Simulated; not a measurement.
Program: an electronic-structure code. Geometries: PBE0-D4/def2-TZVP. ΔE: electronic, gas phase. CBS: MP2 limit from def2 TZ/QZ plus the TZ coupled-cluster correction, frozen cores. This one scheme is used for every species. Functionals use def2-TZVPP. HSE06 is defined as in plane-wave codes. One conformer a species, not always the lowest.

`C=C[CH2][Al]([Cl])[Cl]` + NH₃ → `[NH2][Al]([Cl])[Cl]` + `C=CC`  (ligand exchange at the Al–C bond)

Task: Is it downhill or uphill in electronic energy at CCSD(T)/CBS, and by how much? (Best estimate.)

Result: the program gave: Downhill: ΔE = -21.6 kcal/mol.

Task: What do these levels give: PBE-D4, revPBE-D4, HSE06-D4, ωB97M-V, PBE, BLYP, r2SCAN, MP2/def2-TZVPP, CCSD/def2-TZVPP, CCSD(T)/def2-TZVPP, SCS-MP2/def2-QZVPP, HF/CBS(def2)? (Best estimate.)

Result: the program gave: PBE-D4 -18.3, revPBE-D4 -18.4, HSE06-D4 -19.0, ωB97M-V -20.8, PBE -19.8, BLYP -25.0, r2SCAN -20.4, MP2/def2-TZVPP -20.7, CCSD/def2-TZVPP -23.2, CCSD(T)/def2-TZVPP -21.8, SCS-MP2/def2-QZVPP -22.7, HF/CBS(def2) -29.0 kcal/mol.

Task: What do rigid-rotor, harmonic-oscillator terms from PBE0-D4/def2-TZVP frequencies (298.15 K, 1 bar) make of the CCSD(T)/CBS value? (An estimate is asked.)

Result: Computed: ΔZPE = +0.7 kcal/mol, ΔH = -21.6 kcal/mol, ΔS = 13 J/(mol·K), ΔG = -22.5 kcal/mol.

Largest T1 diagnostic among the species: 0.010.

The D4 term adds +2.4 kcal/mol with B3LYP and +1.4 kcal/mol with PBE0; it sums over pairs of atoms, weighted by their polarisabilities, and B3LYP, whose exchange is more repulsive, gets the larger term. At CCSD(T), def2-SVP lies −1.7 kcal/mol from the extrapolated value and def2-TZVPP −0.2 kcal/mol. In def2-TZVPP, CCSD(T) changes the Hartree–Fock value by +7.0 kcal/mol (the triples alone add +1.4 kcal/mol) and MP2 changes it by +8.1 kcal/mol.

B3LYP here is the variant with VWN-RPA as its local correlation; programs differ in this.

Wall-clock times of runs on species here (4 to 11 atoms): CCSD(T)/def2-SVP single point (4 runs), 0.51 to 11 s each on 2 to 4 threads; PBE-D4/def2-TZVPP single point (4 runs), 1.1 to 5.5 s each on 2 to 4 threads; HSE06-D4/def2-TZVPP single point, 3.5 s on 2 threads; CCSD(T)/def2-QZVPP single point, 10 s on 2 threads; CCSD(T)/def2-TZVPP single point (4 runs), 1.6 s to 5.8 min each on 2 to 4 threads; PBE0-D4/def2-TZVP vibrational analysis (4 runs), 7.5 s to 5 min each on 2 to 4 threads. They ran on AMD EPYC 7R13 or Arm Neoverse V1 (where recorded). Some hosts were shared, and the program was a development build.
